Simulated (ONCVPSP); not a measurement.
**Scattering properties, ONCV potential for Li (Z = 3)**

| Property | Result |
| --- | --- |
| Element | Li |
| Generator | ONCVPSP 4.0.1 |
| Type | optimised norm-conserving Vanderbilt (ONCV) |
| Functional | PBE |
| Relativity | scalar-relativistic |
| Frozen core | [He] |
| Valence charge | 1 |
| Reference configuration | 2s0.75 2p0.25 |
| Partial waves | 2s: rc 3.35 bohr, ncon 4, nbas 7, qcut 2.1 1/bohr, 2 projectors, debl 0.9 Ha; 2p: rc 3.35 bohr, ncon 4, nbas 9, qcut 2.7 1/bohr, local; d scattering state at 0.36 Ha: rc 3.90 bohr, ncon 3, nbas 6, qcut 2.1 1/bohr, 2 projectors, debl 1.5 Ha |
| Local potential | the p channel |
| Core correction | none |

The phase is arctan(r·R′/R) of the radial function R(r), unwrapped; energies in Ha, scanned from -2 to 5 Ha. A pole is an energy at which the radial function vanishes at the test radius. The pseudo phase is shifted by a multiple of π to meet the all-electron one at the reference energy, and phase errors are pseudo minus all-electron; the curves can meet again beyond the range given. Levels narrower than the energy grid can be missing from the lists of poles.

```json
{"channel": "s", "radius (bohr)": "3.40", "reference energy (Ha)": "-0.11", "poles, all-electron": "-1.92, 0.29, 2.08, 4.86", "poles, pseudo": "0.29, 2.18, 3.38", "unbroken range about the reference energy with phases within 0.05 rad": "-1.9 to 2.8", "phase error 1 Ha above the reference energy (rad)": "+0.003"}
{"channel": "p", "radius (bohr)": "3.40", "reference energy (Ha)": "-0.05", "poles, all-electron": "0.32, 1.75, 4.12", "poles, pseudo": "0.35, 2.02, 4.57", "unbroken range about the reference energy with phases within 0.05 rad": "below 0.5", "phase error 1 Ha above the reference energy (rad)": "+1.050"}
{"channel": "d", "radius (bohr)": "3.97", "reference energy (Ha)": "0.36", "poles, all-electron": "0.72, 2.14, 4.21", "poles, pseudo": "0.72, 2.15, 4.43", "unbroken range about the reference energy with phases within 0.05 rad": "below 1.2", "phase error 1 Ha above the reference energy (rad)": "+0.067"}
```

Note: no bound ghost flagged; GHOST(+) flagged for s at 84.4 eV.

Phases in the d channel:

```json
{"E (Ha)": "-1.98", "all-electron": "1.428", "pseudo": "1.428"}
{"E (Ha)": "-1.80", "all-electron": "1.421", "pseudo": "1.421"}
{"E (Ha)": "-1.62", "all-electron": "1.411", "pseudo": "1.411"}
{"E (Ha)": "-1.44", "all-electron": "1.401", "pseudo": "1.401"}
{"E (Ha)": "-1.26", "all-electron": "1.387", "pseudo": "1.388"}
{"E (Ha)": "-1.08", "all-electron": "1.371", "pseudo": "1.371"}
{"E (Ha)": "-0.90", "all-electron": "1.350", "pseudo": "1.350"}
{"E (Ha)": "-0.72", "all-electron": "1.321", "pseudo": "1.321"}
{"E (Ha)": "-0.54", "all-electron": "1.278", "pseudo": "1.279"}
{"E (Ha)": "-0.36", "all-electron": "1.209", "pseudo": "1.210"}
{"E (Ha)": "-0.18", "all-electron": "1.075", "pseudo": "1.077"}
{"E (Ha)": "0.00", "all-electron": "0.712", "pseudo": "0.716"}
{"E (Ha)": "0.18", "all-electron": "-0.445", "pseudo": "-0.443"}
{"E (Ha)": "0.36", "all-electron": "-1.210", "pseudo": "-1.210"}
{"E (Ha)": "0.54", "all-electron": "-1.446", "pseudo": "-1.446"}
{"E (Ha)": "0.72", "all-electron": "-1.571", "pseudo": "-1.568"}
{"E (Ha)": "0.90", "all-electron": "-1.681", "pseudo": "-1.675"}
{"E (Ha)": "1.08", "all-electron": "-1.867", "pseudo": "-1.849"}
{"E (Ha)": "1.26", "all-electron": "-2.796", "pseudo": "-2.664"}
{"E (Ha)": "1.44", "all-electron": "-4.294", "pseudo": "-4.274"}
{"E (Ha)": "1.62", "all-electron": "-4.532", "pseudo": "-4.529"}
{"E (Ha)": "1.80", "all-electron": "-4.621", "pseudo": "-4.621"}
{"E (Ha)": "1.98", "all-electron": "-4.674", "pseudo": "-4.674"}
{"E (Ha)": "2.16", "all-electron": "-4.716", "pseudo": "-4.714"}
{"E (Ha)": "2.34", "all-electron": "-4.757", "pseudo": "-4.751"}
{"E (Ha)": "2.52", "all-electron": "-4.807", "pseudo": "-4.791"}
{"E (Ha)": "2.70", "all-electron": "-4.892", "pseudo": "-4.847"}
{"E (Ha)": "2.88", "all-electron": "-5.135", "pseudo": "-4.945"}
{"E (Ha)": "3.06", "all-electron": "-6.774", "pseudo": "-5.229"}
{"E (Ha)": "3.24", "all-electron": "-7.559", "pseudo": "-6.714"}
{"E (Ha)": "3.42", "all-electron": "-7.701", "pseudo": "-7.503"}
{"E (Ha)": "3.60", "all-electron": "-7.762", "pseudo": "-7.668"}
{"E (Ha)": "3.78", "all-electron": "-7.798", "pseudo": "-7.739"}
{"E (Ha)": "3.96", "all-electron": "-7.824", "pseudo": "-7.782"}
{"E (Ha)": "4.14", "all-electron": "-7.846", "pseudo": "-7.812"}
{"E (Ha)": "4.32", "all-electron": "-7.867", "pseudo": "-7.838"}
{"E (Ha)": "4.50", "all-electron": "-7.888", "pseudo": "-7.864"}
{"E (Ha)": "4.68", "all-electron": "-7.914", "pseudo": "-7.892"}
{"E (Ha)": "4.86", "all-electron": "-7.949", "pseudo": "-7.932"}
```

Cost: the ONCVPSP run behind this took 3.4 s of wall time on one thread (processor not recorded).
